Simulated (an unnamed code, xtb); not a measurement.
Molecule: sum formula GeH2F2, charge 0, multiplicity 1. SMILES: [F][GeH2][F]

Atoms: F1, Ge2, F3, H4, H5. Bonds: F1-Ge2, Ge2-F3, Ge2-H4, Ge2-H5.

Optimised bond lengths (Å) and angles (degrees) at several levels: GFN1-xTB with xtb; GFN2-xTB with xtb; SVWN5/def2-TZVP with the unnamed code; PBE/def2-TZVP with the unnamed code; PBE0/def2-TZVP with the unnamed code; wB97X-V/def2-TZVP with the unnamed code; MP2/def2-TZVP with the unnamed code.

| coordinate | GFN1-xTB | GFN2-xTB | SVWN5/def2-TZVP | PBE/def2-TZVP | PBE0/def2-TZVP | wB97X-V/def2-TZVP | MP2/def2-TZVP |
|---|---|---|---|---|---|---|---|
| F1-Ge2 | 1.717 | 1.721 | 1.722 | 1.748 | ___ | 1.726 | 1.728 |
| Ge2-F3 | 1.717 | 1.721 | 1.722 | 1.748 | ___ | 1.726 | 1.728 |
| Ge2-H4 | 1.467 | 1.490 | 1.533 | 1.540 | 1.527 | 1.524 | 1.527 |
| F1-Ge2-F3 | 101.1 | 102.0 | 104.7 | 105.3 | 105.0 | 105.0 | 105.5 |
| F1-Ge2-H4 | 108.2 | 106.6 | 107.6 | 107.7 | ___ | 108.0 | 108.1 |

Q: Some entries are withheld; supply them.

A: 
- F1-Ge2, PBE0/def2-TZVP: 1.725
- Ge2-F3, PBE0/def2-TZVP: 1.725
- F1-Ge2-H4, PBE0/def2-TZVP: 107.9
